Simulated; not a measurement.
Basis-set extrapolation for C2H8BFS (PBE0-D4/def2-TZVP geometry, frozen core, the Gaussian-basis code of the program). Multiplicity 1, RHF reference.

```csv
,def2-TZVPP,def2-QZVPP
HF,-602.224522,-602.245167
MP2 correlation,-0.899927,-0.969285
CCSD(T) correlation,-0.992109,not run
```

Energies in hartree. Use E(X) = E(∞) + A·exp(−7.88·√X) for Hartree–Fock and E(X) = E(∞) + B·X^(−2.97) for correlation, with X = 3 and 4, and add CCSD(T) minus MP2 of the smaller set to the MP2 limit.

**Question.** What is the CCSD(T) energy at the basis-set limit?

**Answer.** HF limit: -602.245167 + (-0.020645) × 0.13774 = -602.24801. MP2 limit: -0.969285 + (-0.069358) × 0.74074 = -1.02066. Higher-order term: -0.992109 − (-0.899927) = -0.09218. Total: -603.36085 hartree, 378.6 kJ/mol below CCSD(T)/def2-TZVPP.

Wall times of runs on this molecule (13 atoms): PBE0-D4/def2-TZVPP single point, 2.6 s; CCSD(T)/def2-TZVPP single point, 3.1 min. They ran on 4 threads of Arm Neoverse V2. The hosts were shared with other jobs. The program was a development build.
